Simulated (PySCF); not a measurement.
Compounds:
1. `O[SiH](O)O[SiH2]C(F)(F)F`, CH₅F₃O₃Si₂
2. `C(#N)/C([SiH3])=C\[SiH2]F`, C₃H₆FNSi₂
3. `CN[Si@H](F)c1ccccn1`, C₆H₉FN₂Si
4. `CC/C(F)=C1\C=CC1`, C₇H₉F
5. SMILES C=C[C@H](C)NC(=O)[SiH3], C₅H₁₁NOSi
6. `C1C(C([SiH2]C)=O)CN1`, C₅H₁₁NOSi
7. `[C@@H]1(C#N)CCN[SiH2]/C1=C/F`, C₆H₉FN₂Si
8. `O=C(C(=C)[SiH2]N)CC`, C₅H₁₁NOSi
9. SMILES C=C(n1cccc1)[Si@@H](N)F, C₆H₉FN₂Si

- NMR shieldings at PBE0/pcSseg-1/GIAO
- geometry: GFN2-xTB
- program: PySCF 2.14.0 with density-fitted response routines
- in vacuum, one computed conformer, equivalent nuclei averaged, non-relativistic

δ = σ(ref) − σ, references computed at the same level: ¹H (31.72 ppm) and ¹³C (186.93 ppm) against TMS. Acid and N–H amide carbonyl carbons lie up to 10 ppm further downfield in solution (hydrogen bonding). Shifts are as computed. Against solution values, carbons near 30 ppm lie about +3 ppm off and those near 130 ppm about +5 ppm. Of 1309 compounds with measured shifts, 239 miss one by over three times the rms of a fit or turn the order of signals round; such compounds aren't used in these exercises. OH and NH positions are gas-phase values without hydrogen bonding to other molecules.

(1) Which show a ¹³C signal above 185 ppm?

(2) Which show a ¹H signal below 0.7 ppm from a carbon-bound hydrogen?

(3) Which give exactly 7 ¹³C signals?

## Answers

(1) 6 (244.3: carbonyl carbon); 8 (211.8: ketone carbonyl carbon).

(2) 6 (0.32: hydrogen on a methyl carbon bonded to Si).

(3) 4 (δ 159.7, 143.0, 140.8, 123.7, 36.3, 28.2, 15.0).

Time and hardware: 9 timed runs behind this (PBE0/pcSseg-1 NMR shielding; inputs of 13 to 19 atoms) needed 24 to 86 s of wall time each (median 61 s), on one thread of various Arm Neoverse processors. The hosts were shared with other jobs, which can slow a run.
